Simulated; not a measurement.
Reaction (redistribution): `C[CH2][In]([F])[SH]` + `[NH2][GeH2][SiH2]O` → `C[CH2][In]([NH2])[SH]` + `O[SiH2][GeH2][F]`

Calculated with an electronic-structure code (gas phase, PBE0-D4/def2-TZVP geometries, no zero-point term in ΔE). CCSD(T)/CBS adds triple-zeta CCSD(T) − MP2 to the extrapolated MP2 energy (def2 sets, frozen cores). Functionals use def2-TZVPP. B3LYP here is the variant with VWN-RPA as its local correlation; programs differ in this. Elements past krypton have def2 core potentials. For Ge, In outer-core shells are correlated without core-valence functions, which leaves a few kJ/mol of doubt a bond. Scalar relativity is left out up to krypton. Each species was taken in one conformer, which may not be the lowest.

| species | B3LYP-D4 energy (Eh) |
| --- | --- |
| `C[CH2][In]([F])[SH]` | -768.25403 |
| `[NH2][GeH2][SiH2]O` | -2500.89385 |
| `C[CH2][In]([NH2])[SH]` | -724.32390 |
| `O[SiH2][GeH2][F]` | -2544.81964 |

Work out ΔE.

ΔE = (-724.32390) + (-2544.81964) − (-768.25403) − (-2500.89385) = 0.00434 Eh = +0.12 eV. CCSD(T)/CBS gives +0.10 eV.

Largest T1 diagnostic among the species: 0.014.

In def2-TZVPP, CCSD(T) changes the Hartree–Fock value by +0.10 eV (the triples alone add +0.02 eV) and MP2 changes it by +0.09 eV. From PBE to PBE0 (25 % exact exchange), in def2-TZVPP and without D4, ΔE moves by −0.04 eV.

Wall-clock times of runs on species here (9 to 13 atoms): PBE0-D4/def2-TZVPP single point (4 runs), 2.6 to 7 s each on 2 to 4 threads, plus one NVIDIA H100 GPU for one of the runs; PBE0-D4/def2-TZVP vibrational analysis, 6.2 min on 4 threads. They ran on various AMD EPYC and Arm Neoverse processors (where recorded). Some hosts and some GPUs were shared, so the times are rough. The program was a development build.
